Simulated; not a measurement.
Consider the substitution at a C–As bond: `C[As](C)[SiH3]` + `[SH][Zn][Cl]` → `C[S][Zn][Cl]` + `C[AsH][SiH3]`.

Computed with an electronic-structure code on PBE0-D4/def2-TZVP structures; ΔE is electronic, products minus reactants. CCSD(T)/CBS is the MP2 limit (def2-TZVPP, def2-QZVPP) plus CCSD(T) − MP2 in def2-TZVPP, frozen cores. DFT in def2-TZVPP. B3LYP here is the variant with VWN-RPA as its local correlation; programs differ in this. For As outer-core shells are correlated without core-valence functions, which leaves a few kJ/mol of doubt a bond. Scalar relativity is left out up to krypton. One conformer a species, not always the lowest.

**Question.** Is it downhill or uphill in electronic energy at CCSD(T)/CBS, and by how much? (Best estimate.)

**Answer.** The program gave: Uphill: ΔE = +9.7 kcal/mol.

**Question.** What do these levels give: PBE-D4, PBE0-D4, revPBE, B3LYP, HF/def2-SVP, MP2/def2-TZVPP? (An estimate is asked.)

**Answer.** Computed: PBE-D4 8.4, PBE0-D4 8.8, revPBE 7.3, B3LYP 7.7, HF/def2-SVP 7.9, MP2/def2-TZVPP 11.1 kcal/mol.

**Question.** What do rigid-rotor, harmonic-oscillator terms from PBE0-D4/def2-TZVP frequencies (298.15 K, 1 bar) make of the CCSD(T)/CBS value? (An estimate is asked.)

**Answer.** The program gave: ΔZPE = +0.7 kcal/mol, ΔH = +10.2 kcal/mol, ΔS = 7 J/(mol·K), ΔG = +9.7 kcal/mol.

Largest T1 diagnostic among the species: 0.014.

From BLYP to BHLYP (50 % exact exchange), in def2-TZVPP and without D4, ΔE moves by +1.2 kcal/mol. At CCSD(T), def2-SVP lies −1.5 kcal/mol from the extrapolated value and def2-TZVPP +0.8 kcal/mol.

Wall-clock times of runs on species here (4 to 13 atoms): PBE-D4/def2-TZVPP single point (4 runs), 0.9 to 2.8 s each; CCSD(T)/def2-SVP single point (2 runs), 2.4 to 8 s each; MP2/def2-QZVPP single point (2 runs), 12 to 28 s each; CCSD(T)/def2-TZVPP single point (2 runs), 55 s to 3.5 min each. They ran on 4 threads of Arm Neoverse V2 or Intel Xeon 6975P-C (where recorded). Some hosts were shared with other jobs. The program was a development build.
